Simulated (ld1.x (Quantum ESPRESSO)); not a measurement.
**Building the PAW potential for barium (PW91, fully relativistic).**

ld1.x (Quantum ESPRESSO) 7.5 input, shortened:

```
&input
   title='Ba', zed=56., rel=2, dft='PW91', iswitch=3,
   config='[Xe] 5d0 6s1.75 6p0.25', rel_dist='average'
 /
 &inputp
   pseudotype=3, lpaw=.true., tm=.true., lloc=-1, rcloc=3.15,
   nlcc=.true., new_core_ps=.true., rcore=2.15,
   which_augfun='PSQ', rmatch_augfun_nc=.true.
 /
6
5S  1  0   2.00   0.00  2.60  3.45  0.0
6S  2  0   1.75   0.00  2.60  3.45  0.0
5P  2  1   6.00   0.00  2.50  2.85  0.0
6P  3  1   0.25   0.00  2.50  2.85  0.0
5D  3  2   0.00   0.00  4.05  4.80  0.0
5D  3  2   0.00   1.95  4.05  4.80  0.0
 &test
   configts(1)='5s2 5p6 5d0 6s1.75 6p0.25'
 /
```

Open shells are filled in proportion to 2j + 1 (rel_dist='average').

What the tests gave:

* Configuration tests: test run stopped at test 2 of 7 (negative rho)
* Density cutoff estimated by the generator: 70 Ry

The ghost test of this file was not conclusive.

Generation and tests took about 8 s on one core of a shared server CPU.
